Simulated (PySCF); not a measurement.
Predicted microwave data (PySCF, PBE0-D3(BJ)/def2-SVP geometry optimisation, gas phase) for one isomer of C2H4O2Si:

```
Rotational constants : A = 8169, B = 2148, C = 1913 MHz
Dipole components    : |μa| = 0.12 D, |μb| = 1.34 D, |μc| = 0.02 D
Inertial defect      : -32.97 u·Å²
κ                    : -0.92
```

Task: Which candidate fits, each taken in the one conformer that was computed?
A. `[CH:1]#[C:2][SiH:3]([OH:4])[OH:5]` with C2–Si3–O4–H -53°, C2–Si3–O5–H 12°
B. `[O:1]=[CH:2][SiH2:3][CH:4]=[O:5]` with O1–C2–Si3–C4 87°, C2–Si3–C4–O5 96°

Result: B. It is O=C[SiH2]C=O, a near-prolate asymmetric top. The candidates at the same level (rigid rotor, commonest isotopes):

```json
{"SMILES": "O=C[SiH2]C=O", "A (MHz)": "8169", "B (MHz)": "2148", "C (MHz)": "1913", "μa (D)": "0.12", "μb (D)": "1.34", "μc (D)": "0.02", "Δ (u·Å²)": "-32.97", "point group": "near C2", "rotor": "near-prolate asymmetric top"}
{"SMILES": "C#C[SiH](O)O", "A (MHz)": "6381", "B (MHz)": "2937", "C (MHz)": "2232", "μa (D)": "2.23", "μb (D)": "0.42", "μc (D)": "2.04", "Δ (u·Å²)": "-24.86", "point group": "–", "rotor": "asymmetric top"}
```

`C#C[SiH](O)O` has B 37 % too high. No structure here is proved a minimum.

Of two timed runs behind this (PBE0-D3(BJ)/def2-SVP geometry optimisation; inputs of 9 atoms), the shorter took 29 s of wall time and the longer 49 s, on one thread of Arm Neoverse V2 (where recorded). Some hosts were shared, so the times are rough.
